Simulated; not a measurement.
Species: Pr2+. Configuration: [Kr] 4d10 4f4 5s1 5p6 (not the ground configuration). All-electron calculation, Dirac Kohn-Sham, PBE, spin-unpolarised, spherical densities, finite nucleus; open shells fill j = l - 1/2 first; Fermi nuclear charge, rms radius 4.8919 fm. Program: a radial shooting solver on a logarithmic mesh with Libxc functionals.

Normalised radial functions P(r) = r R(r) (large component), r in bohr:

```
   r/bohr * 4d3/2, o 4d5/2 (the largest magnitude, 1.24, reaches the edge; | marks zero, & curves that meet)
 0.004296                             &
  0.00667                             &
  0.01036                             &
  0.01608                             &
  0.02497                             |&
  0.03877                             | &
  0.06068                             |    o*
  0.09422                             |          &
   0.1463                             |               &
   0.2272                             |          &
   0.3527                    *o       |
   0.5477  &                          |
   0.8504     o*                      |
     1.32                    &        |
     2.05                            &|
    3.183                             &
    4.982                             &
    7.736                             &
```

4d3/2: eigenvalue -122.92 eV, 1 radial node at r = 0.298 bohr, <r> = 0.725 bohr, 90 % of the charge inside 1.09 bohr. 4d5/2: eigenvalue -119.35 eV, 1 radial node at r = 0.302 bohr, <r> = 0.735 bohr, 90 % of the charge inside 1.11 bohr.

Run time: the calculation behind this took 0.21 s of wall time on one thread of Arm Neoverse N1. The host was shared with other jobs, which can slow a run.
